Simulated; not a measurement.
Ag, configuration [Kr] 4d10 5s1 (the NIST ground configuration). All-electron calculation, scalar-relativistic Kohn-Sham, B86b exchange with PBE correlation, spin-polarised, spherical densities, point nucleus; open shells are filled with parallel spins first (spin-orbit coupling, left out, can overturn this in heavy ions). Program: a radial shooting solver on a logarithmic mesh with Libxc functionals.

Normalised radial functions P(r) = r R(r), r in bohr:

r,4s down,4d up,4d down
0.003426,0.1309,0.0000,0.0000
0.005319,0.1792,0.0001,0.0001
0.00826,0.2308,0.0005,0.0005
0.01282,0.2669,0.0017,0.0017
0.01975,0.2502,0.0055,0.0055
0.03067,0.1269,0.0171,0.0172
0.04763,-0.1285,0.0491,0.0496
0.07395,-0.4006,0.1248,0.1261
0.1148,-0.3606,0.2634,0.2662
0.1769,0.1932,0.4154,0.4198
0.2746,0.6805,0.4025,0.4067
0.4264,0.0728,0.0134,0.0134
0.6621,-1.0434,-0.5960,-0.6025
1.028,-1.0622,-0.8908,-0.8994
1.583,-0.3815,-0.6984,-0.6994
2.459,-0.0470,-0.3605,-0.3510
3.818,-0.0015,-0.1245,-0.1164
5.928,0.0000,-0.0246,-0.0217
9.204,0.0000,-0.0020,-0.0017

4s down: eigenvalue -95.052 eV, 3 radial nodes at r = 0.0391, 0.157, 0.438 bohr, <r> = 0.912 bohr, 90 % of the charge inside 1.32 bohr. 4d up: eigenvalue -7.521 eV, 1 radial node at r = 0.431 bohr, <r> = 1.43 bohr, 90 % of the charge inside 2.34 bohr. 4d down: eigenvalue -7.317 eV, 1 radial node at r = 0.431 bohr, <r> = 1.41 bohr, 90 % of the charge inside 2.29 bohr.

Time and hardware: the run behind this took 0.21 s (wall time) on one thread of Arm Neoverse V2. The host was shared with other jobs, which can slow a run.
